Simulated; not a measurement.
Reactions of C₂H₅AlClN (`[CH3][AlH][C](=N)Cl`).

Calculated with an electronic-structure code (gas phase, PBE0-D4/def2-TZVP geometries, no zero-point term in ΔE). CCSD(T)/CBS is the MP2 limit (def2-TZVPP, def2-QZVPP) plus CCSD(T) − MP2 in def2-TZVPP, frozen cores. This one scheme is used for every species, atoms too. For atomizations the MP2-based limit and the directly extrapolated one differ by several kJ/mol either way, and by 10 to 25 for some Ge, Se and Sn compounds, so smaller differences from it don't rank the levels. DFT in def2-TZVPP. B3LYP here is the variant with VWN-RPA as its local correlation; programs differ in this. No spin–orbit coupling; open shells (•) take unrestricted orbitals. Spin–orbit coupling would lower the free atoms: a little for Al, C, Cl. Bonds to Br, Se are less sure, by a few kJ/mol each and by 10 to 20 or more in all where they break to atoms, as the def2 sets lack core-valence functions. Scalar relativity is left out up to krypton. One conformer a species, not always the lowest. Close contacts that the SMILES don't draw, and that count in the energies: Cl···Al 2.50 Å in `[NH2][Al]1[CH2][CH]1Cl`; H···Al 1.94 Å in `B[Se][AlH][CH3]`.

| reaction | MP2/CBS(def2) (kJ/mol) | B3LYP-D4 (kJ/mol) |
| --- | --- | --- |
| `[CH3][AlH][C](=N)Cl` + HBr → `[CH3][AlH][Br]` + `N=CCl` | -165 | -155 |
| `[CH3][AlH][C](=N)Cl` + H₂ → `[CH3][AlH][CH]=N` + HCl | -27 | -28 |
| `[CH3][AlH][C](=N)Cl` → `[NH2][Al]1[CH2][CH]1Cl` | -15 | 19 |
| `[CH3][AlH][C](=N)Cl` + `C=C(Cl)[SiH2][SiH3]` → `C=[C](Cl)[AlH][CH3]` + `N=C(Cl)[SiH2][SiH3]` | 1 | 2 |
| `[CH3][AlH][C](=N)Cl` + CH₃OH → `COC(=N)Cl` + `[CH3][AlH2]` | 39 | 33 |
| `[CH3][AlH][C](=N)Cl` + H–F → `N=[C](Cl)[AlH][F]` + CH₄ | -199 | -205 |
| `[CH3][AlH][C](=N)Cl` + `B[SeH]` → `B[Se][AlH][CH3]` + `N=CCl` | -123 | -101 |
| `[CH3][AlH][C](=N)Cl` + `O[SiH](F)F` → `[CH3][AlH][O][SiH](F)F` + `N=CCl` | -160 | -160 |
| `[CH3][AlH][C](=N)Cl` + `[NH2][AlH2]` → `[CH3][AlH][NH][AlH2]` + `N=CCl` | -88 | -84 |
| `[CH3][AlH][C](=N)Cl` → Al• + 2 C• + Cl• + 5 H• + N• | 3543 | 3487 |

Problem. Give the CCSD(T)/CBS values in the same order. (Best estimate.)

Solution. The program gave: -160, -36, -2, 1, 40, -198, -116, -159, -86, 3479 kJ/mol.

Largest T1 diagnostic: 0.018, for Al•.

Wall-clock times of runs on species here (2 to 12 atoms): PBE0-D4/def2-TZVPP single point (23 runs), 0.05 to 6.5 s each on 2 to 4 threads; CCSD(T)/def2-QZVPP single point (10 runs), 0.15 s to 6.2 min each on 2 threads, plus one NVIDIA H100 GPU for one of the runs; MP2/def2-QZVPP single point (12 runs), 8 to 46 s each on 2 to 4 threads; PBE0-D4/def2-TZVP vibrational analysis (18 runs), 0.15 s to 3.6 min each on 2 to 4 threads. They ran on various AMD EPYC, Arm Neoverse and Intel Xeon processors (where recorded). Some hosts and some GPUs were shared, and the program was a development build.
